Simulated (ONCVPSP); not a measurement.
# Logarithmic derivatives: scandium, ONCV

```
Element                 : Sc
Generator               : ONCVPSP 4.0.1
Type                    : optimised norm-conserving Vanderbilt (ONCV)
Functional              : BLYP
Relativity              : fully relativistic
Frozen core             : [Ne]
Valence charge          : 11
Reference configuration : 3s2 3p6 (charge +3)
Partial waves           : 3s: rc 1.15 bohr, ncon 4, nbas 8, qcut 5.2 1/bohr, 2 projectors, debl 2.8 Ha; 3p: rc 1.60 bohr, ncon 4, nbas 9, qcut 8.3 1/bohr, 3 projectors, debl 2.4 Ha; d scattering state at 0.05 Ha: rc 1.75 bohr, ncon 4, nbas 7, qcut 6.2 1/bohr, 2 projectors, debl 2.5 Ha
Local potential         : polynomial inside 1.10 bohr (lpopt 4, dvloc0 4 Ha)
Core correction         : Teter function fitted to the true core (icmod 2), fcfact 0.65
```

Open shells are filled in proportion to 2j + 1.

In the s channel the program set the typed energies aside and used -3.168, 0.250 Ha. In the d channel the program set the typed energies aside and used -1.186, 1.314 Ha (j = l + 1/2; the other j can differ).

The phase is arctan(r·R′/R) of the radial function R(r), unwrapped; energies in Ha, scanned from -5 to 5 Ha. A pole is an energy at which the radial function vanishes at the test radius. The pseudo phase is shifted by a multiple of π to meet the all-electron one at the reference energy, and phase errors are pseudo minus all-electron; the curves can meet again beyond the range given. Levels narrower than the energy grid can be missing from the lists of poles.

**Question.** For each channel, where are the poles, and over which energies does the pseudopotential scatter like the atom?

**Answer.**

```csv
channel,radius (bohr),reference energy (Ha),"poles, all-electron","poles, pseudo",unbroken range about the reference energy with phases within 0.05 rad,phase error 1 Ha above the reference energy (rad)
s,1.16,-3.17,0.22,0.22,the whole range,+0.000
p3/2,1.63,-2.36,-1.62,-1.62,the whole range,-0.000
p1/2,1.63,-2.38,-1.66,-1.66,the whole range,-0.000
d5/2,1.78,-1.19,"-0.58, 4.87",-0.58,the whole range,+0.000
d3/2,1.78,-1.19,"-0.58, 4.86",-0.58,the whole range,+0.000
```

Phases in the p1/2 channel:

```tsv
E (Ha)	all-electron	pseudo
-4.96	1.196	1.196
-4.72	1.165	1.165
-4.48	1.126	1.126
-4.24	1.074	1.075
-4.00	1.003	1.003
-3.76	0.896	0.896
-3.52	0.724	0.724
-3.28	0.419	0.419
-3.04	-0.099	-0.099
-2.80	-0.685	-0.685
-2.56	-1.073	-1.073
-2.32	-1.293	-1.293
-2.08	-1.427	-1.427
-1.84	-1.518	-1.518
-1.60	-1.586	-1.586
-1.36	-1.643	-1.643
-1.12	-1.692	-1.692
-0.88	-1.739	-1.739
-0.64	-1.787	-1.787
-0.40	-1.838	-1.838
-0.16	-1.896	-1.896
0.08	-1.965	-1.965
0.32	-2.054	-2.054
0.56	-2.173	-2.173
0.80	-2.342	-2.342
1.04	-2.588	-2.588
1.28	-2.933	-2.933
1.52	-3.337	-3.337
1.76	-3.693	-3.693
2.00	-3.950	-3.950
2.24	-4.125	-4.125
2.48	-4.245	-4.245
2.72	-4.332	-4.332
2.96	-4.396	-4.396
3.20	-4.447	-4.447
3.44	-4.487	-4.487
3.68	-4.520	-4.520
3.92	-4.548	-4.548
4.16	-4.572	-4.572
4.40	-4.592	-4.592
4.64	-4.611	-4.611
4.88	-4.627	-4.627
```

The ONCVPSP run behind this took 5.2 s on one thread (processor not recorded).
